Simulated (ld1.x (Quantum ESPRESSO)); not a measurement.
# Building the PAW potential for Te (Wu–Cohen, scalar-relativistic).

```
Element                 : Te
Generator               : ld1.x (Quantum ESPRESSO) 7.5
Type                    : PAW
Functional              : Wu–Cohen
Relativity              : scalar-relativistic
Frozen core             : [Kr]
Valence charge          : 16
Reference configuration : 4d10 5s2 5p4
Partial waves           : 5s (bound): rcut 1.35, rcutus 1.85 bohr; 5s channel at 0.8 Ry: rcut 1.35, rcutus 1.85 bohr; 5p (bound): rcut 1.40, rcutus 1.90 bohr; 5p channel at 0.05 Ry: rcut 1.40, rcutus 1.90 bohr; 4d (bound): rcut 1.20, rcutus 1.30 bohr; 4d channel at -2.15 Ry: rcut 1.20, rcutus 1.30 bohr
Local potential         : all-electron potential smoothed inside 1.15 bohr (lloc = -1)
Core correction         : a·sin(br)/r model core, default radius (core density twice the valence density)
Augmentation charge     : GAUSS, radius 1.00 bohr
```

All-electron outer shells of the reference configuration (Wu–Cohen, scalar-relativistic, ld1.x):

| shell | level (eV) | outermost node (bohr) | outermost maximum (bohr) |
| --- | --- | --- | --- |
| 4s | -164.20 | 0.38 | 0.70 |
| 4p | -114.27 | 0.38 | 0.74 |
| 4d | -41.58 | 0.36 | 0.81 |
| 5s | -15.16 | 0.91 | 1.80 |
| 5p | -5.97 | 1.00 | 2.17 |

(1) Estimate the cutoffs (Ry, on a coarse ladder) from which the occupation-weighted sum of valence levels, in a spherical-Bessel basis at the reference potential, stays within 10 and 1 mRy of its value at 400 Ry.

(2) What does a ghost test show?

(3) Is the overlap operator S = 1 + Σ q|β⟩⟨β| positive definite (Bessel basis up to 400 Ry)?

(4) Which valence shell sets the plane-wave cutoff?

(5) Tests: 4d10 5s2 5p3; 4d10 5s2 5p2; 4d10 5s2 5p1; 4d10 5s0 5p6; 4d9 5s2 5p5; 4d10 5s2 5p3.5; 4d10 5s2 5p4.3. Which has the largest error in its energy relative to the reference configuration, and how large is it?

## Answers

(1) 90 Ry and 160 Ry.

(2) Ghost states, extra bound levels that the all-electron valence spectrum of the same l lacks: s at -284.1 eV, p at -67.2 eV. A true bound ghost makes a file unfit for plane-wave use.

(3) Yes: its lowest eigenvalue is 0.29 (s channel).

(4) 4d: its level needs 90 Ry to come within 1 mRy, against 18 Ry for 5s.

(5) 4d9 5s2 5p5, with -144 meV (all-electron minus pseudo) on +38.18 eV.

The calculation behind this took 1.6 s of wall time on one thread (processor not recorded).
